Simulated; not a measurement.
The multiplicity was assumed; other spin states weren't computed. def2 core potentials replace the inner electrons of Re.

Cartesian coordinates (Å):
```xyz
32

Re     1.8855     0.0006     0.0463
Re     0.0496     1.8867    -0.0074
Re    -0.0189     0.0384     1.8627
Re    -1.8370     0.0526    -0.0433
Re    -0.0005    -1.8371     0.0113
Re     0.0703     0.0115    -1.8594
Se     1.8088     1.8258     1.8437
Se     1.9016     1.7944    -1.7763
Se     1.7659    -1.7933     1.8668
Se     1.8510    -1.8274    -1.7467
Se    -1.8036     1.8640     1.7624
Se    -1.7168     1.8504    -1.8573
Se    -1.8595    -1.7546     1.7695
Se    -1.7639    -1.7704    -1.8490
O      4.0999    -0.0602     0.0674
H      4.5182    -0.4024     0.8851
H      4.5623     0.7709    -0.1693
O      0.1137     4.1009    -0.0521
H      0.3445     4.5468     0.7896
H     -0.6795     4.5511    -0.4108
O     -0.0438     0.0767     4.0783
H      0.2325    -0.7477     4.5304
H     -0.8780     0.3729     4.4989
O     -4.0524     0.1222    -0.0688
H     -4.5189    -0.7025     0.1805
H     -4.4654     0.4523    -0.8940
O      0.0104    -4.0520     0.0693
H      0.3912    -4.5067    -0.7108
H     -0.8378    -4.4945     0.2806
O      0.0937     0.0417    -4.0753
H     -0.1331    -0.7971    -4.5282
H      0.9099     0.3863    -4.4945
```
Charge +2, spin multiplicity 1.

Question: Predict the LUMO, total energy, HOMO–LUMO gap and HOMO from PBE0-D3(BJ)/def2-SVPD // PBE-D3(BJ)/def2-SVP.

Answer: 
The LUMO comes out as -8.04 eV and the total energy is -20136.0588 Ha. The HOMO–LUMO gap comes out as 3.94 eV and the HOMO comes out as -11.98 eV.
